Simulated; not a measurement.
`N#C[CH2][AlH2]` + `CB[TeH]` → `CB[Te][AlH2]` + acetonitrile at 500 K and 1 bar (ligand exchange at the Al–C bond).

Program: an electronic-structure code. Geometries: PBE0-D4/def2-TZVP. ΔE: electronic, gas phase. CCSD(T)/CBS adds triple-zeta CCSD(T) − MP2 to the extrapolated MP2 energy (def2 sets, frozen cores). This one scheme is used for every species. def2 core potentials past Kr. For Te outer-core shells are correlated without core-valence functions, which leaves a few kJ/mol of doubt a bond. Each species was taken in one conformer, which may not be the lowest.

| species | CCSD(T)/CBS energy (Eh) | H − E (kJ/mol) | S (J/(mol·K)) |
| --- | --- | --- | --- |
| `N#C[CH2][AlH2]` | -375.19563 | 165.2 | 368.5 |
| `CB[TeH]` | -333.59211 | 181.3 | 356.9 |
| `CB[Te][AlH2]` | -576.23333 | 214.3 | 435.3 |
| `CC#N` | -132.59492 | 143.3 | 273.0 |

H − E and S are ideal-gas, rigid-rotor, harmonic terms from PBE0-D4/def2-TZVP, for one conformer and one mirror image of each species. 1 Eh = 2625.50 kJ/mol, R = 8.31446 J/(mol·K).

**Question.** By hand: ΔE, ΔH, ΔS and ΔG.

**Answer.** ΔE = (-576.23333) + (-132.59492) − (-375.19563) − (-333.59211) = -0.04051 Eh = -106.4 kJ/mol. Δ(H − E) = 214.3 + 143.3 − 165.2 − 181.3 = 11.1, so ΔH = -95.3 kJ/mol. ΔS = 435.3 + 273.0 − 368.5 − 356.9 = -17.1 J/(mol·K). ΔG = -95.3 − 500 × (-17.1)/1000 = -86.8 kJ/mol.

**Question.** By hand: the equilibrium constant, and the temperature at which ΔG would vanish if ΔH and ΔS stayed fixed.

**Answer.** log₁₀ K = −ΔG/(RT ln 10) = 9.1. ΔG = 0 at ΔH/ΔS = 5573 K, far beyond where these terms or the molecules hold.

ΔH outweighs TΔS. A doubt of 5 kJ/mol in ΔE shifts log₁₀ K by 0.5 here. Other conformers and mirror images would add mixing entropy, several J/(mol·K) or more a flexible species. Modes under 60 cm⁻¹, often nearly free rotors, make the harmonic entropy too high. These are equilibria of isolated gas molecules and say nothing of rates. Largest T1 diagnostic: 0.013 (customary marks: 0.02 for closed shells, 0.045 for open ones).

Wall-clock times of runs on species here (6 to 10 atoms): PBE0-D4/def2-TZVP relaxation (4 runs), 2.1 to 63 s each; PBE0-D4/def2-TZVP vibrational analysis (4 runs), 12 s to 2.7 min each. They ran on 2 to 4 threads of various Arm Neoverse and Intel Xeon processors (where recorded). Some hosts were shared with other jobs. The program was a development build.
